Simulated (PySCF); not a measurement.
Species: (Me2Al-mu-OiPr)2, C₁₀H₂₆Al₂O₂.
Geometry (PBE0-D3(BJ)/def2-SVP, Å), atoms numbered from 1 in this order:
```
atom  x, y, z in Å
Al1    0.7316    1.3386   -0.1388
C2    -0.1223    2.8893   -0.9864
C3     2.5706    1.4156    0.5392
O4     0.4338   -0.2133   -1.1336
C5     1.1058   -0.6413   -2.3130
C6     2.3212   -1.4736   -1.9473
C7     0.1333   -1.3775   -3.2137
Al8   -0.7929   -1.0708   -0.0149
C9    -0.0449   -2.7149    0.7504
C10   -2.6260   -1.0062   -0.7163
O11   -0.4409    0.4539    1.0198
C12   -1.2298    1.0025    2.0695
C13   -1.7039   -0.1135    2.9804
C14   -0.4230    2.0506    2.8117
H15   -1.1775    2.6894   -1.2383
H16    0.3864    3.1623   -1.9276
H17   -0.1009    3.7929   -0.3535
H18    2.7123    2.2364    1.2626
H19    3.3025    1.5841   -0.2700
H20    2.8548    0.4789    1.0476
H21    1.4426    0.2717   -2.8379
H22    2.9932   -0.9091   -1.2852
H23    2.0151   -2.3918   -1.4229
H24    2.8832   -1.7600   -2.8491
H25    0.6176   -1.6630   -4.1590
H26   -0.7383   -0.7480   -3.4428
H27   -0.2238   -2.3008   -2.7277
H28   -0.6671   -3.1096    1.5716
H29    0.9680   -2.5536    1.1560
H30    0.0281   -3.5227    0.0013
H31   -2.7641   -1.7019   -1.5617
H32   -3.3797   -1.2868    0.0395
H33   -2.8894    0.0013   -1.0808
H34   -2.1122    1.4893    1.6122
H35   -2.3361    0.2847    3.7874
H36   -0.8441   -0.6333    3.4304
H37   -2.3029   -0.8521    2.4247
H38   -0.1042    2.8592    2.1350
H39   -1.0229    2.5082    3.6120
H40    0.4741    1.5982    3.2621
```

NICS is the negative of the GIAO shielding at a point without a nucleus: at the ring centre (0) and 1 Å above and below it (1); zz is the component along the ring normal. Level: GIAO B3LYP/pcSseg-1 (pcSseg-2 on Al) (PySCF, non-relativistic, gas phase) on the PBE0-D3(BJ)/def2-SVP geometry, one conformer.

Ring bond lengths (Å): Al1–O4 1.867, O4–Al8 1.869, Al8–O11 1.876, O11–Al1 1.871.

Task: What do the NICS probes read (ppm)?

Result: 
| ring | type | NICS(0) | NICS(1), two faces | NICS(1)zz, two faces | rms pucker (Å) | centre to ring atoms, mean (Å) |
| --- | --- | --- | --- | --- | --- | --- |
| Al1–O4–Al8–O11 | 4-membered ring with 2 Al and 2 O | -7.7 | -2.2 / -2.0 | 0.7 / 0.3 | 0.02 | 1.32 |

Task: What can be read from them?

Result: 
- Al1–O4–Al8–O11: mean NICS(1)zz 0.5 ppm, near zero. Al1, Al8 have four or more neighbours, so the value isn't read as a sign of a π ring current. NICS(0) lies 6 ppm below the mean NICS(1).

Task: At the second NICS(1) probe listed for ring Al1–O4–Al8–O11, 1 Å off the ring, what do the in-plane components average?

Result: The isotropic value is a third of the trace: (3 × -2.0 − (0.3))/2 = -3.1 ppm.

Task: How do the values depend on the level or the medium?

Result: 
```tsv
level	NICS(0), Al1–O4–Al8–O11	mean NICS(1)zz, Al1–O4–Al8–O11
B3LYP/pcSseg-1 (pcSseg-2 on Al), gas	-7.7	0.5
PBE/pcSseg-1 (pcSseg-2 on Al), gas	-7.8	0.5
PBE0/pcSseg-1 (pcSseg-2 on Al), gas	-7.9	0.5
```

The geometry is the same throughout.

Wall-clock times with 40 atoms in the input: B3LYP/pcSseg-1 Al:pcSseg-2 NMR shielding, 4.5 min; PBE0/pcSseg-1 Al:pcSseg-2 NMR shielding, 4.7 min; PBE/pcSseg-1 Al:pcSseg-2 NMR shielding, 5.4 min. They ran on 2 threads of Intel Xeon Platinum 8259CL. This isn't a like-for-like benchmark. The hosts were shared with other jobs.
